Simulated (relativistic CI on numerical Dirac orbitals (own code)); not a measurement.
**Slater and spin-orbit integrals, Sg LXVIII**

Method of calculation: Dirac-Coulomb-Breit CI, orbitals from a KLI potential per configuration, model QED (radiative potential, 1s self-energy scaled to tabulated hydrogen-like ionisation energies), unscaled Slater integrals (own radial code, finite nucleus).

Slater integrals F^k, G^k are unscaled and averaged over j, outside the closed core [Ar] 3d10; ζ comes from projecting the Hamiltonian with its Breit term on Σ l·s of the shell.

- 4s2.4p6.4d3: F^2(4d,4d) = 394450, F^4(4d,4d) = 268750, ζ(4d) = 392670 cm⁻¹; <r>(4d) = 0.2511, <r^2>(4d) = 0.07229 (bohr units).
- 4s2.4p6.4d2.4f: F^2(4d,4d) = 394260, F^4(4d,4d) = 268610, ζ(4d) = 392330, F^2(4d,4f) = 400100, F^4(4d,4f) = 258520, G^1(4d,4f) = 377020, G^3(4d,4f) = 269560, G^5(4d,4f) = 201040, ζ(4f) = 87564 cm⁻¹; <r>(4d) = 0.2512, <r^2>(4d) = 0.07238, <r>(4f) = 0.2287, <r^2>(4f) = 0.05884 (bohr units).
- 4s2.4p5.4d4: ζ(4p) = 3.5299e+06, F^2(4d,4d) = 394420, F^4(4d,4d) = 268720, F^2(4p,4d) = 393110, G^1(4p,4d) = 479940, G^3(4p,4d) = 307890, ζ(4d) = 391930 cm⁻¹; <r>(4p) = 0.2496, <r^2>(4p) = 0.07111, <r>(4d) = 0.2511, <r^2>(4d) = 0.0723 (bohr units).

**Question.** Give the Racah parameters of the d shell in 4s2.4p6.4d3.

**Answer.** B = F²/49 − 5F⁴/441 = 5003 cm⁻¹ and C = 35F⁴/441 = 21329 cm⁻¹.

Averages of the first 10 configurations, taken without configuration mixing, which lowers the lowest level and can move excited configurations by several eV; other configurations of the list can lie among them:

| Configuration | Parity | States | Average energy above the lowest level (eV) |
| --- | --- | --- | --- |
| 4s2.4p6.4d3 | even | 120 | 222.8 |
| 4s2.4p6.4d2.4f | odd | 630 | 633.1 |
| 4s2.4p5.4d4 | odd | 1260 | 813.8 |
| 4s.4p6.4d4 | even | 420 | 1471.3 |
| 4s.4p6.4d3.4f | odd | 3360 | 1877.8 |
| 4s2.4p6.4d.4f.5s | odd | 280 | 1935.2 |
| 4s2.4p6.4d2.5s | even | 90 | 1526.1 |
| 4s2.4p6.4d2.5p | odd | 270 | 1820.6 |
| 4s2.4p6.4d2.5d | even | 450 | 2097.7 |
| 4s2.4p5.4d3.5s | odd | 1440 | 2114.3 |

The run behind this took 1.3 s of wall time on one thread of Intel Xeon 6975P-C (Granite Rapids). The host was shared with other jobs.
